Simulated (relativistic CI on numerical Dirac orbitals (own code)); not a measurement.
**One change at a time: Ra IV**

Base calculation: Dirac-Coulomb-Breit CI, orbitals from a KLI potential per configuration, model QED (radiative potential, 1s self-energy scaled to tabulated hydrogen-like ionisation energies), valence Slater integrals scaled by 0.85, P86 correlation energy added to each configuration.

Configuration list (outside the closed core [Xe] 4f14 5d10): 6s²6p⁵, 6s²6p⁴6d, 6s6p⁶, 6s²6p⁴6f, 6s²6p⁴7s, 6s²6p⁴5f, 6s²6p⁴7p, 6s6p⁵6d, 6s²6p⁴8s, 6s²6p⁴7d, 6s²6p³5f6d, 6s²6p⁴8p, 6s6p⁵6f, 6s²6p⁴9s, 6s²6p⁴8d, 6s²6p⁴7f, 6s²6p⁴5g, 6s²6p⁴9p, 6s²6p³6d6f, 6s6p⁵7s, 6s6p⁴7s², 6s6p⁵7p, 6p⁶5f, 6s6p⁵5f, 6s²6p³5f7s, 6s²6p³5f5g, 6s²6p³6d², 6s²6p²6d³, 6s²6p²6d²6f, 6s²6p²6d²7s, 6s²6p²5f6d², 6s²6p²6d²7p, 6p⁵6d², 6p⁴6d³, 6p⁴6d²6f, 6p⁴6d²7s, 6p⁴5f6d², 6p⁴6d²7p. Double excitations out of closed p, d and f shells are left out; levels of such configurations are missing from the list, as are those of other unlisted configurations, and high levels can miss mixing partners. These lack a partner that the ground configuration has and come out too high: 6s6p⁵6d, 6s²6p⁴8s, 6s²6p⁴7d, 6s²6p⁴8p, 6s6p⁵6f.

The lowest level and the first level of each name with at least 55 % of one term (blank where a level has no safe partner in the second run):

```
           Level  Base (cm⁻¹)  Shift (cm⁻¹)
   6s²6p⁵ ²P°3/2          0.0           0.0
   6s²6p⁵ ²P°1/2      48912.7         -16.7
  6s²6p⁴6d ⁴D5/2     135884.0       -2835.1
  6s²6p⁴6d ⁴F9/2     140938.5       -2830.4
  6s²6p⁴7s ⁴P5/2     148999.1       -4713.1
 6s²6p⁴5f ⁴F°7/2     159232.4        -290.4
 6s²6p⁴5f ⁴F°9/2     160929.1        -287.5
6s²6p⁴5f ⁴G°11/2     164536.4        -303.2
 6s²6p⁴5f ⁴D°1/2     166079.0        -315.4
  6s²6p⁴6d ⁴D1/2     180232.6       -2840.0
  6s²6p⁴6d ²G7/2     192827.6       -2838.9
 6s²6p⁴7p ²P°1/2     193488.0       -5871.7
  6s²6p⁴6d ²F5/2     193922.5       -2882.6
  6s²6p⁴6d ²G9/2     195145.2       -2838.1
```

Correlation outside the listed configurations is missing or only estimated: errors of thousands of cm⁻¹ between configurations and terms are usual at this charge. Rates and lifetimes follow the computed energies and can be off by large factors. The fine structure of a lone outer electron comes out too small, for d and f at times inverted, and misplaced configurations move strength between like terms.

(1) One thing was changed in a second run, which moved the levels as shown. Which?
A. valence Slater integrals scaled by 0.75
B. Breit term removed
C. configuration mixing switched off
D. no correlation estimate
E. QED terms removed

## Answers

(1) D. No correlation estimate. A correlation estimate moves all levels of a configuration together before mixing; mixed levels move by a weighted share.

LS names give the leading component of a level, which can be under half, so a name can repeat, a term be missing and a line seem to break the LS rules.

Two timed runs behind this needed 15 s of wall time each, on one thread of Arm Neoverse V1. The hosts were shared with other jobs, which can slow a run.
